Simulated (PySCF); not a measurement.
Intended: C₂H₆AlCl, triplet, at a GFN2-xTB geometry (such geometries of metal compounds can be far from the true shape) (a higher spin typed on purpose: for a closed-shell molecule this is an excited state), PySCF with R2SCAN/3-21G.

Input for PySCF:
```python
from pyscf import gto, scf, dft

mol = gto.M(
    atom='''
Al    0.271241    0.586158    0.379600
C     1.867871   -0.785804   -0.094239
H     1.500749   -1.739977   -0.458322
H     2.528356   -0.911523    0.754817
H     2.363617   -0.241130   -0.893259
C    -0.276916   -0.987749    1.750137
H    -0.479454   -1.926424    1.244523
H    -1.192939   -0.576001    2.165147
H     0.476783   -1.104691    2.519037
Cl   -1.074646    0.560059   -1.188361
''',
    basis='3-21g',
    charge=0,
    spin=2,
    verbose=4,
)

mf = dft.UKS(mol)
mf.xc_code = 'r2scan'
mf.kernel()
```

What the program printed (banner, timings and long lists left out):

```
PySCF version 2.14.0

[INPUT] verbose = 4
[INPUT] num. atoms = 10
[INPUT] num. electrons = 48
[INPUT] charge = 0
[INPUT] spin (= nelec alpha-beta = 2S) = 2
[INPUT] symmetry False subgroup None
[INPUT] Mole.unit = angstrom
[INPUT] Symbol           X                Y                Z      unit          X                Y                Z       unit  Magmom
[INPUT]  1 Al     0.271241000000   0.586158000000   0.379600000000 AA    0.512571203753   1.107678085723   0.717340036885 Bohr   0.0
[INPUT]  2 C      1.867871000000  -0.785804000000  -0.094239000000 AA    3.529764626017  -1.484954347588  -0.178085900253 Bohr   0.0
[INPUT]  3 H      1.500749000000  -1.739977000000  -0.458322000000 AA    2.836004591715  -3.288079993042  -0.866103056863 Bohr   0.0
[INPUT]  4 H      2.528356000000  -0.911523000000   0.754817000000 AA    4.777900385401  -1.722528826242   1.426397404166 Bohr   0.0
[INPUT]  5 H      2.363617000000  -0.241130000000  -0.893259000000 AA    4.466588793366  -0.455669660416  -1.688014868303 Bohr   0.0
[INPUT]  6 C     -0.276916000000  -0.987749000000   1.750137000000 AA   -0.523295399510  -1.866575089813   3.307279610468 Bohr   0.0
[INPUT]  7 H     -0.479454000000  -1.926424000000   1.244523000000 AA   -0.906036749327  -3.640413759789   2.351807625722 Bohr   0.0
[INPUT]  8 H     -1.192939000000  -0.576001000000   2.165147000000 AA   -2.254327993313  -1.088484137476   4.091534849424 Bohr   0.0
[INPUT]  9 H      0.476783000000  -1.104691000000   2.519037000000 AA    0.900989290849  -2.087563442272   4.760290027646 Bohr   0.0
[INPUT] 10 Cl    -1.074646000000   0.560059000000  -1.188361000000 AA   -2.030786620859   1.058358123598  -2.245676827114 Bohr   0.0

nuclear repulsion = 189.491672204258
number of shells = 36
number of NR pGTOs = 102
number of NR cGTOs = 56
basis = 3-21g
ecp = {}

******** <class 'pyscf.dft.uks.UKS'> ********
method = UKS
initial guess = minao
damping factor = 0
level_shift factor = 0
DIIS = <class 'pyscf.scf.diis.CDIIS'>
diis_start_cycle = 1
diis_space = 8
diis_damp = 0
SCF conv_tol = 1e-09
SCF conv_tol_grad = None
SCF max_cycles = 50
direct_scf = True
direct_scf_tol = 1e-13
number electrons alpha = 25  beta = 23
XC library pyscf.dft.libxc version 7.1.2
    S. Lehtola, C. Steigemann, M. J. T. Oliveira, and M. A. L. Marques,  SoftwareX 7, 1–5 (2018)
XC functionals = LDA,VWN
    P. A. M. Dirac,  Math. Proc. Cambridge Philos. Soc. 26, 376 (1930)
    F. Bloch,  Z. Phys. 57, 545 (1929)
    S. H. Vosko, L. Wilk, and M. Nusair,  Can. J. Phys. 58, 1200 (1980)
radial grids:
    Treutler-Ahlrichs [JCP 102, 346 (1995); DOI:10.1063/1.469408] (M4) radial grids

becke partition: Becke, JCP 88, 2547 (1988); DOI:10.1063/1.454033
pruning grids: <function nwchem_prune>
grids dens level: 3
symmetrized grids: False
atomic radii adjust function: <function treutler_atomic_radii_adjust>
small_rho_cutoff = 0
<class 'pyscf.dft.uks.UKS'> does not have attributes  xc_code
Set gradient conv threshold to 3.16228e-05
tot grids = 125144
init E= -774.60726500852

cycle= 1 E= -775.061596587739  delta_E= -0.454  |g|= 0.322  |ddm|= 1.95

cycle= 2 E= -774.972535300759  delta_E= 0.0891  |g|= 0.497  |ddm|= 0.948

cycle= 3 E= -775.122750384832  delta_E= -0.15  |g|= 0.0425  |ddm|= 0.602

cycle= 4 E= -775.123518812923  delta_E= -0.000768  |g|= 0.029  |ddm|= 0.104

cycle= 5 E= -775.124091784142  delta_E= -0.000573  |g|= 0.00405  |ddm|= 0.0468

cycle= 6 E= -775.124108208973  delta_E= -1.64e-05  |g|= 0.000571  |ddm|= 0.00962

cycle= 7 E= -775.12410850549  delta_E= -2.97e-07  |g|= 0.000142  |ddm|= 0.00131

cycle= 8 E= -775.124108525722  delta_E= -2.02e-08  |g|= 4.42e-05  |ddm|= 0.000388

cycle= 9 E= -775.1241085274  delta_E= -1.68e-09  |g|= 1.59e-05  |ddm|= 9.58e-05

cycle= 10 E= -775.124108527436  delta_E= -3.57e-11  |g|= 1.48e-05  |ddm|= 3.85e-05

Extra cycle  E= -775.124108526112  delta_E= 1.32e-09  |g|= 4.48e-05  |ddm|= 7.49e-05
converged SCF energy = -775.124108526112  <S^2> = 2.0021028  2S+1 = 3.0014016
```

### Question
Why isn't this the intended calculation, and what should change?

### Answer
The functional was set on a name that is no attribute, so the default LDA ran. The run ends without an error, but with the wrong result: -775.12411 Eh against -778.28696 Eh for the correct input (3.16 Eh). Signs: functional in use LDA,VWN in place of r2scan; <S^2> 2.00 in place of 2.01. Mend: mf.xc.
```diff
 mf = dft.UKS(mol)
-mf.xc_code = 'r2scan'
+mf.xc = 'r2scan'
 mf.kernel()
```
